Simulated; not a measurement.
The numbers below are computed, except where a source is named.
The silver ion Ag11+, configuration [Ar] 3d10 4p6 4d2 (not the ground configuration). Level of theory: scalar-relativistic Kohn-Sham, BLYP, spin-polarised, spherical densities, point nucleus; open shells are filled with parallel spins first (spin-orbit coupling, left out, can overturn this in heavy ions) (a radial shooting solver on a logarithmic mesh with Libxc functionals).

Unscreened Slater integrals over Kohn-Sham orbitals (hartree). They are taken over the spin-up orbitals.

F0(4d,4d): 0.92295
F2(4d,4d): 0.47754
F4(4d,4d): 0.32273
F0(4d,4p): 0.96219
F2(4d,4p): 0.49943
G1(4d,4p): 0.63398
G3(4d,4p): 0.39909
F0(4d,3d): 1.2086
F2(4d,3d): 0.29533
F4(4d,3d): 0.13986
G0(4d,3d): 0.099314
G2(4d,3d): 0.11760
G4(4d,3d): 0.090198
F0(4d,3p): 1.1920
F2(4d,3p): 0.29442
G1(4d,3p): 0.068120
G3(4d,3p): 0.070666
F0(4p,4p): 1.0086
F2(4p,4p): 0.53463
F0(4p,3d): 1.2902
F2(4p,3d): 0.33337
G1(4p,3d): 0.10928
G3(4p,3d): 0.10746
F0(4p,3p): 1.2785
F2(4p,3p): 0.34993
G0(4p,3p): 0.092177
G2(4p,3p): 0.11072
F0(3d,3d): 2.6506
F2(3d,3d): 1.3217
F4(3d,3d): 0.84341
F0(3d,3p): 2.5309
F2(3d,3p): 1.2240
G1(3d,3p): 1.4056
G3(3d,3p): 0.90281
F0(3p,3p): 2.4610
F2(3p,3p): 1.2398

Derived for the open shells (J is the average intra-shell exchange parameter used in DFT+U). 4d: Racah B = F2/49 - 5 F4/441 = 0.006087 hartree, C = 35 F4/441 = 0.02561 hartree, C/B = 4.21, F4/F2 = 0.676, J = (F2 + F4)/14 = 0.05716 hartree.

The run behind this took 0.17 s on one thread (processor not recorded).
